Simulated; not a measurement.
Values are calculated unless marked as measured or tabulated.
The actinium ion Ac81+, 8 electrons, occupied as [He] 2s2 2p4.

Code: a radial shooting solver on a logarithmic mesh with Libxc functionals. Model: Dirac Kohn-Sham, LB94 model potential, spin-unpolarised, spherical densities, finite nucleus; open shells fill j = l - 1/2 first; Fermi nuclear charge, rms radius 5.6697 fm.

Energy parts (eV):
part                  energy
kinetic            531756.63
electron-nucleus  -957729.82
Hartree             19777.38
(The LB94 potential has no energy functional, so no total or exchange-correlation energy is given.)

Orbitals (lengths in bohr, moments of r in powers of bohr):
| orbital | occ. | eigenvalue (eV) | <r^4> | <r^2> | <1/r> | small-component weight |
|---|---|---|---|---|---|---|
| 1s1/2 | 2 | -116365.4 | 2.303e-07 | 0.0002857 | 115.8 | 1.18e-01 |
| 2s1/2 | 2 | -28233.97 | 0.00002901 | 0.004065 | 29.75 | 2.87e-02 |
| 2p1/2 | 2 | -27748.62 | 0.00001634 | 0.002788 | 29.70 | 2.88e-02 |
| 2p3/2 | 2 | -24298.56 | 0.00002862 | 0.003856 | 22.50 | 2.49e-02 |

The highest occupied level is 2p3/2 at -24299 eV. The density falls to 0.001 e/bohr^3 at r = 0.25 bohr. The electron density at the nucleus is 4.66e+06 e/bohr^3. For comparison, the ionisation energy in NIST's Atomic Spectra Database is 24340 eV (theoretical). In exact Kohn-Sham theory the highest level is minus the ionisation energy, but local and semilocal functionals leave it too shallow, through self-interaction and a potential that decays too fast; potentials with the right tail come closer.

Beside tabulated values, note that spin-unpolarised runs miss the spin-polarisation part of the exchange energy of open shells.

Run time: the calculation behind this took 0.04 s of wall time on one thread (processor not recorded).
